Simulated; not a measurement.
Species: No95+. Configuration: 1s1 2s2 2p4 (not the ground configuration).

All-electron calculation, scalar-relativistic Kohn-Sham, BLYP, spin-polarised, spherical densities, finite nucleus; open shells are filled with parallel spins first (spin-orbit coupling, left out, can overturn this in heavy ions); Fermi nuclear charge, rms radius 5.9 fm (estimated from 0.836 A^(1/3) + 0.57 fm). Program: a radial shooting solver on a logarithmic mesh with Libxc functionals.

Energy parts (eV):
total: -399207.85
kinetic: 526876.05
electron-nucleus: -937801.71
Hartree: 15349.90
exchange-correlation: -3632.10

Orbitals (lengths in bohr, moments of r in powers of bohr; r(90%) holds 90 % of the orbital's charge):
\begin{tabular}{lrrrrr}
orbital & occ. & eigenvalue (eV) & <r> & r(90%) & <1/r> \\ \hline
1s up & 1 & -163980.1 & 0.01153 & 0.0216 & 150.8 \\
1s down & 0 & -163223.2 & 0.01156 & 0.0217 & 150.5 \\
2s up & 1 & -40833.08 & 0.04736 & 0.0742 & 36.56 \\
2s down & 1 & -40677.33 & 0.04747 & 0.0744 & 36.47 \\
2p up & 3 & -34884.57 & 0.04514 & 0.0738 & 28.59 \\
2p down & 1 & -34747.93 & 0.04527 & 0.0740 & 28.50 \\
3s up & 0 & -16911.86 & 0.1153 & 0.169 & 14.44 \\
3s down & 0 & -16868.78 & 0.1157 & 0.170 & 14.38 \\
3p up & 0 & -15191.03 & 0.1183 & 0.176 & 12.18 \\
3p down & 0 & -15153.74 & 0.1188 & 0.177 & 12.12 \\
\end{tabular}

The highest occupied level is 2p down at -34748 eV. The configuration is held as typed, so some empty levels lie below it. Summed over all electrons, <r^2> = 0.01555 bohr^2, which gives a Langevin (diamagnetic) susceptibility term of -0.0123 x 10^-6 cm^3/mol. The spin density at the nucleus is 6805167 e/bohr^3 (1s 6798139, 2s 7028). The electron density at the nucleus is 9.17e+06 e/bohr^3 (large components only). The density falls to 0.001 e/bohr^3 at r = 0.22 bohr. Spin moment in Bohr magnetons: 3.

The calculation behind this took 0.07 s of wall time on one thread of Arm Neoverse V2. The host was shared, so the time is rough.
